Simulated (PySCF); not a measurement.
H3OSi, SMILES [O][SiH3] (connectivity only; charge and spin as stated), charge -1, multiplicity 1. Atoms are numbered in the order given.

```xyz
5

O      0.0000     0.0000    -1.1492
Si     0.0000     0.0000     0.4193
H     -1.1800    -0.6813     1.1079
H      0.0000     1.3626     1.1079
H      1.1800    -0.6813     1.1079
```
Charge -1, spin multiplicity 1.

Geometry: B3LYP-D3(BJ)/def2-TZVPD. The multiplicity is an assumed one; other spin states were not compared. The isomer is the one that the SMILES or the coordinates give; other isomers of the formula were not compared.

These are HF/def2-TZVPD run with PySCF values and carry that method's errors.

Mulliken values depend strongly on the basis, most of all with diffuse functions as here. ESP charges are fitted to the potential on shells at 1.4 to 2.0 van der Waals radii. Atomic charges (e):

| atom | Mulliken | meta-Löwdin | ESP fit | IAO |
|---|---|---|---|---|
| O1 | -0.86 | -1.11 | … | -1.17 |
| Si2 | 0.28 | 0.90 | … | 1.07 |
| H3 | -0.14 | -0.26 | … | -0.30 |
| H4 | -0.14 | -0.26 | … | -0.30 |
| H5 | -0.14 | -0.26 | … | -0.30 |

Task: Complete the blanks. (An estimate is asked for; the answer gives what the named calculation found.)

Result: 
- O1, ESP fit: -0.97
- Si2, ESP fit: 0.84
- H3, ESP fit: -0.29
- H4, ESP fit: -0.29
- H5, ESP fit: -0.29
